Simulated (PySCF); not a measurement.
Geometry (Å), X unknown:
```csv
atom,x,y,z
B1,1.93,-0.10,-0.03
X2,-0.05,0.93,0.27
C3,-1.65,-0.45,-0.20
H4,2.43,-0.76,0.85
H5,2.52,-0.03,-1.09
H6,-0.27,1.45,1.90
H7,-0.24,2.31,-0.74
H8,-1.58,-0.76,-1.25
H9,-1.59,-1.33,0.45
H10,-2.61,0.05,-0.03
```

Total charge 0, multiplicity 1, PBE0-D3(BJ)/def2-SVP geometry.

GIAO shieldings of the other atoms, PBE0, dyall-v2z on X and pcJ-1 elsewhere, two-component X2C with screened spin–orbit coupling, gas phase (PySCF).

```json
{"atoms": "C3", "spin-free (ppm)": "197.3", "with spin–orbit (ppm)": "200.7"}
{"atoms": "B1", "spin-free (ppm)": "-38.6", "with spin–orbit (ppm)": "-37.0"}
{"atoms": "H4/H5", "spin-free (ppm)": "19.43", "with spin–orbit (ppm)": "19.21"}
{"atoms": "H6/H7", "spin-free (ppm)": "26.88", "with spin–orbit (ppm)": "27.12"}
{"atoms": "H8/H9/H10", "spin-free (ppm)": "31.26", "with spin–orbit (ppm)": "31.09"}
```

The difference holds spin–orbit coupling.

What is X, and roughly what is its own shielding with spin–orbit coupling?

Answers

X is tin (Sn); σ = 3810 ppm at X2. The compound is `[BH2][SnH2][CH3]`, CH7BSn.

Of two timed runs behind this (PBE0/pcJ-1 Sn:dyall-v2z NMR shielding; inputs of 10 atoms), the shorter took 37 s of wall time and the longer 1.8 min, on one thread of Arm Neoverse V2. The hosts were shared, so the times are rough.
